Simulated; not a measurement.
Hs8+, 100 electrons, occupied as [Rn] 5f14.

Calculated with a radial shooting solver on a logarithmic mesh with Libxc functionals: Dirac Kohn-Sham, LB94 model potential, spin-unpolarised, spherical densities, finite nucleus; Fermi nuclear charge, rms radius 5.97 fm (estimated from 0.836 A^(1/3) + 0.57 fm).

Energy parts (eV):
part                   energy
kinetic            1605500.37
electron-nucleus  -3164747.68
Hartree             411003.08
(The LB94 potential has no energy functional, so no total or exchange-correlation energy is given.)

Orbitals (lengths in bohr, moments of r in powers of bohr; r(max) is where P^2 peaks; r(90%) holds 90 % of the orbital's charge):
orbital  occ.  eigenvalue (eV)    r(max)  r(90%)      <r>
1s1/2       2        -174103.5  0.005803  0.0199  0.01051
2s1/2       2        -34867.88   0.03710  0.0694  0.04311
2p1/2       2        -33944.18   0.02473  0.0588  0.03377
2p3/2       4        -25048.49   0.03607  0.0757  0.04647
3s1/2       2        -9330.609    0.1063   0.169   0.1137
3p1/2       2        -8876.803   0.09693   0.161   0.1054
3p3/2       4        -6746.142    0.1189   0.192   0.1280
3d3/2       4        -6023.371   0.09022   0.170   0.1093
3d5/2       6        -5642.656   0.09574   0.178   0.1156
4s1/2       2        -2688.847    0.2355   0.351   0.2446
4p1/2       2        -2468.982    0.2298   0.349   0.2402
4p3/2       4        -1873.414    0.2706   0.406   0.2819
4d3/2       4        -1525.607    0.2568   0.404   0.2738
4d5/2       6        -1425.644    0.2675   0.419   0.2851
4f5/2       6        -968.9779    0.2198   0.404   0.2649
4f7/2       8        -939.9290    0.2244   0.411   0.2702
5s1/2       2        -751.9623    0.4703   0.686   0.4863
5p1/2       2        -655.8523    0.4757   0.704   0.4957
5p3/2       4        -488.5466    0.5549   0.825   0.5817
5d3/2       4        -347.4272    0.5778   0.898   0.6215
5d5/2       6        -323.4890    0.6010   0.936   0.6483
6s1/2       2        -219.5788    0.9489    1.42    1.010
6p1/2       2        -186.2781     1.002    1.53    1.079
5f5/2       6        -160.6313    0.6633    1.19   0.7805
5f7/2       8        -156.0095    0.6770    1.21   0.7989
6p3/2       4        -152.0636     1.189    1.80    1.278
6d3/2       0        -110.7990     1.390    2.15    1.517
6d5/2       0        -107.0367     1.447    2.23    1.573
7s1/2       0         -99.0536     1.924    2.73    1.975

The highest occupied level is 6p3/2 at -152.06 eV. For comparison, the ionisation energy in NIST's Atomic Spectra Database is 160 eV (theoretical). In exact Kohn-Sham theory the highest level is minus the ionisation energy, but local and semilocal functionals leave it too shallow, through self-interaction and a potential that decays too fast; potentials with the right tail come closer. The density falls to 0.001 e/bohr^3 at r = 2.59 bohr. Summed over all electrons, <r^2> = 32.55 bohr^2, which gives a Langevin (diamagnetic) susceptibility term of -25.8 x 10^-6 cm^3/mol.

The calculation behind this took 0.16 s of wall time on one thread (processor not recorded).
